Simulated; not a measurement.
Isolated molecules relaxed with PBE0-D4/def2-TZVP; ΔE leaves out vibrations. CCSD(T)/CBS is the MP2 limit (def2-TZVPP, def2-QZVPP) plus CCSD(T) − MP2 in def2-TZVPP, frozen cores. This one scheme is used for every species. Functionals use def2-TZVPP. B3LYP here is the variant with VWN-RPA as its local correlation; programs differ in this. HSE06 is defined as in plane-wave codes. Elements past krypton have def2 core potentials. For Hf outer-core shells are correlated without core-valence functions, which leaves a few kJ/mol of doubt a bond. Each species was taken in one conformer, which may not be the lowest.

Reaction (formal hydrolysis of the Hf–O bond): `CC[O][Hf]([Cl])([N](C)C)[N](C)C` + H₂O → `C[N](C)[Hf]([OH])([Cl])[N](C)C` + ethanol

```json
{"level": "LDA (SPW92)", "ΔE (kJ/mol)": "10.3", "difference from CCSD(T)/CBS": "-6.2"}
{"level": "PBE-D4", "ΔE (kJ/mol)": "12.1", "difference from CCSD(T)/CBS": "-4.4"}
{"level": "revPBE-D4", "ΔE (kJ/mol)": "13.5", "difference from CCSD(T)/CBS": "-3.0"}
{"level": "BLYP-D4", "ΔE (kJ/mol)": "13.8", "difference from CCSD(T)/CBS": "-2.7"}
{"level": "B97M-V", "ΔE (kJ/mol)": "12.0", "difference from CCSD(T)/CBS": "-4.5"}
{"level": "PBE0-D4", "ΔE (kJ/mol)": "12.2", "difference from CCSD(T)/CBS": "-4.3"}
{"level": "B3LYP-D4", "ΔE (kJ/mol)": "13.6", "difference from CCSD(T)/CBS": "-2.9"}
{"level": "r2SCANh-D4", "ΔE (kJ/mol)": "11.1", "difference from CCSD(T)/CBS": "-5.4"}
{"level": "r2SCAN0-D4", "ΔE (kJ/mol)": "11.1", "difference from CCSD(T)/CBS": "-5.4"}
{"level": "HSE06-D4", "ΔE (kJ/mol)": "12.1", "difference from CCSD(T)/CBS": "-4.4"}
{"level": "BHLYP-D4", "ΔE (kJ/mol)": "13.6", "difference from CCSD(T)/CBS": "-2.9"}
{"level": "CAM-B3LYP-D4", "ΔE (kJ/mol)": "11.5", "difference from CCSD(T)/CBS": "-5.0"}
{"level": "ωB97X-V", "ΔE (kJ/mol)": "10.5", "difference from CCSD(T)/CBS": "-6.0"}
{"level": "ωB97M-V", "ΔE (kJ/mol)": "10.6", "difference from CCSD(T)/CBS": "-5.9"}
{"level": "B2PLYP", "ΔE (kJ/mol)": "9.7", "difference from CCSD(T)/CBS": "-6.8"}
{"level": "PBE-QIDH", "ΔE (kJ/mol)": "11.9", "difference from CCSD(T)/CBS": "-4.6"}
{"level": "PBE", "ΔE (kJ/mol)": "5.1", "difference from CCSD(T)/CBS": "-11.4"}
{"level": "r2SCAN", "ΔE (kJ/mol)": "7.8", "difference from CCSD(T)/CBS": "-8.7"}
{"level": "B3LYP", "ΔE (kJ/mol)": "3.5", "difference from CCSD(T)/CBS": "-13.0"}
{"level": "r2SCANh", "ΔE (kJ/mol)": "7.7", "difference from CCSD(T)/CBS": "-8.8"}
{"level": "r2SCAN0", "ΔE (kJ/mol)": "7.4", "difference from CCSD(T)/CBS": "-9.1"}
{"level": "HSE06", "ΔE (kJ/mol)": "5.6", "difference from CCSD(T)/CBS": "-10.9"}
{"level": "BHLYP", "ΔE (kJ/mol)": "4.3", "difference from CCSD(T)/CBS": "-12.2"}
{"level": "CAM-B3LYP", "ΔE (kJ/mol)": "4.2", "difference from CCSD(T)/CBS": "-12.3"}
{"level": "LC-ωPBE", "ΔE (kJ/mol)": "4.1", "difference from CCSD(T)/CBS": "-12.4"}
{"level": "RPA@PBE/def2-TZVPP", "ΔE (kJ/mol)": "18.5", "difference from CCSD(T)/CBS": "2.0"}
{"level": "HF/def2-SVP", "ΔE (kJ/mol)": "3.3", "difference from CCSD(T)/CBS": "-13.2"}
{"level": "MP2/def2-SVP", "ΔE (kJ/mol)": "18.4", "difference from CCSD(T)/CBS": "1.9"}
{"level": "CCSD/def2-SVP", "ΔE (kJ/mol)": "16.0", "difference from CCSD(T)/CBS": "-0.5"}
{"level": "CCSD(T)/def2-SVP", "ΔE (kJ/mol)": "18.4", "difference from CCSD(T)/CBS": "1.9"}
{"level": "HF/def2-TZVPP", "ΔE (kJ/mol)": "2.7", "difference from CCSD(T)/CBS": "-13.8"}
{"level": "SCS-MP2/def2-TZVPP", "ΔE (kJ/mol)": "16.3", "difference from CCSD(T)/CBS": "-0.2"}
{"level": "CCSD/def2-TZVPP", "ΔE (kJ/mol)": "15.2", "difference from CCSD(T)/CBS": "-1.3"}
{"level": "CCSD(T)/def2-TZVPP", "ΔE (kJ/mol)": "18.0", "difference from CCSD(T)/CBS": "1.5"}
{"level": "HF/def2-QZVPP", "ΔE (kJ/mol)": "3.2", "difference from CCSD(T)/CBS": "-13.3"}
{"level": "MP2/def2-QZVPP", "ΔE (kJ/mol)": "19.1", "difference from CCSD(T)/CBS": "2.6"}
{"level": "SCS-MP2/def2-QZVPP", "ΔE (kJ/mol)": "15.5", "difference from CCSD(T)/CBS": "-1.0"}
{"level": "HF/CBS(def2)", "ΔE (kJ/mol)": "3.3", "difference from CCSD(T)/CBS": "-13.2"}
{"level": "MP2/CBS(def2)", "ΔE (kJ/mol)": "18.2", "difference from CCSD(T)/CBS": "1.7"}
{"level": "CCSD/CBS(def2)", "ΔE (kJ/mol)": "13.7", "difference from CCSD(T)/CBS": "-2.8"}
{"level": "CCSD(T)/CBS", "ΔE (kJ/mol)": "16.5", "difference from CCSD(T)/CBS": "0"}
```

Largest T1 diagnostic among the species: 0.014.

In def2-TZVPP, CCSD(T) changes the Hartree–Fock value by +15.3 kJ/mol (the triples alone add +2.8 kJ/mol) and MP2 changes it by +17.0 kJ/mol. Leaving LDA and LC-ωPBE aside and taking each functional with its dispersion term where it has one, the values spread over 4.1 kJ/mol, from B2PLYP to BLYP-D4. LDA lies +5.2 kJ/mol from PBE without D4. The D4 term adds +10.1 kJ/mol with B3LYP and +6.7 kJ/mol with PBE0; it sums over pairs of atoms, weighted by their polarisabilities, and B3LYP, whose exchange is more repulsive, gets the larger term.

CCSD(T)/CBS has its own doubt, a few kJ/mol and more with outer-core shells, so smaller differences from it don't rank the levels.

Wall-clock times of runs on species here (3 to 28 atoms): CCSD(T)/def2-QZVPP single point, 1.4 s on 2 threads; BHLYP-D4/def2-TZVPP single point (4 runs), 0.25 to 3 s each on 2 to 11 threads, plus one NVIDIA H100 GPU for 2 of the runs; CAM-B3LYP-D4/def2-TZVPP single point (4 runs), 0.25 to 4.3 s each on 2 to 11 threads, plus one NVIDIA H100 GPU for 2 of the runs; LC-wPBE/def2-TZVPP single point (2 runs), 3.1 to 4.1 s each on one NVIDIA H100 GPU, with 4 to 11 threads; wB97M-V/def2-TZVPP single point (4 runs), 0.55 to 7 s each on 2 to 11 threads, plus one NVIDIA H100 GPU for 2 of the runs; PBE0-D4/def2-TZVP relaxation (4 runs), 0.8 s to 2.3 min each on 2 to 11 threads, plus one NVIDIA H100 GPU for 2 of the runs. The processor was AMD EPYC 7R13 (where recorded). Some hosts and some GPUs were shared, so the times are rough. The program was a development build.
